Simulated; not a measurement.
Reactions of `[AlH2][B]1CC1`.

Computed with an electronic-structure code on PBE0-D4/def2-TZVP structures; ΔE is electronic, products minus reactants. CCSD(T)/CBS is the MP2 limit (def2-TZVPP, def2-QZVPP) plus CCSD(T) − MP2 in def2-TZVPP, frozen cores. This one scheme is used for every species. Functionals use def2-TZVPP. def2 core potentials past Kr. For As, Br, Ga, Ge, In, Sn outer-core shells are correlated without core-valence functions, which leaves a few kJ/mol of doubt a bond. Scalar relativity is left out up to krypton. Each species was taken in one conformer, which may not be the lowest. Close contacts that the SMILES don't draw, and that count in the energies: Cl···B 2.39 Å in `CBC(F)Cl`.

```tsv
reaction	CCSD(T)/CBS(def2) (kJ/mol)
`[AlH2][B]1CC1` + `FC[SiH](F)Cl` → `FC[SiH](F)[AlH2]` + `ClB1CC1`	38
`[AlH2][B]1CC1` + `C=[C]([GeH3])Br` → `C=[C]([AlH2])[GeH3]` + `BrB1CC1`	?
`[AlH2][B]1CC1` + `[OH][SnH2][F]` → `FB1CC1` + `[OH][SnH2][AlH2]`	-89
`[AlH2][B]1CC1` + `[SiH3]B[CH2][InH2]` → `[SiH3]BB1CC1` + `[AlH2][CH2][InH2]`	12
`[AlH2][B]1CC1` + `[SiH3]C[AsH2]` → `[AsH2]CB1CC1` + `[AlH2][SiH3]`	-29
`[AlH2][B]1CC1` + `[BH2][GaH][CH3]` → `[CH3][GaH][B]1CC1` + `[BH2][AlH2]`	3
`[AlH2][B]1CC1` + `CBC(F)Cl` → `CB[CH](F)[AlH2]` + `ClB1CC1`	?
`[AlH2][B]1CC1` + `C[O][AlH2]` → `[AlH2][O]B1CC1` + `[CH3][AlH2]`	-227
`[AlH2][B]1CC1` + `O[SiH2]N[SiH2]Cl` → `ClB1CC1` + `O[SiH2]N[SiH2][AlH2]`	?
`[AlH2][B]1CC1` + `BOC[SiH3]` → `BB1CC1` + `[AlH2][O]C[SiH3]`	-13
```

(1) Fill in the missing values. (An estimate is asked.)

Largest T1 diagnostic: 0.016, for `[SiH3]BB1CC1`.

## Answers

(1) Computed: `[AlH2][B]1CC1` + `C=[C]([GeH3])Br` → `C=[C]([AlH2])[GeH3]` + `BrB1CC1`: -138.1 kJ/mol; `[AlH2][B]1CC1` + `CBC(F)Cl` → `CB[CH](F)[AlH2]` + `ClB1CC1`: -136.1 kJ/mol; `[AlH2][B]1CC1` + `O[SiH2]N[SiH2]Cl` → `ClB1CC1` + `O[SiH2]N[SiH2][AlH2]`: +37.7 kJ/mol.

Wall times of runs on species here (6 to 13 atoms): PBE0-D4/def2-TZVPP single point (29 runs), 0.65 to 5.5 s each on 2 to 4 threads, plus one NVIDIA H100 GPU for one of the runs; PBE0-D4/def2-TZVP vibrational analysis (19 runs), 16 s to 4.7 min each on 2 to 4 threads. They ran on various AMD EPYC, Arm Neoverse and Intel Xeon processors (where recorded). Some hosts and some GPUs were shared with other jobs. The program was a development build.
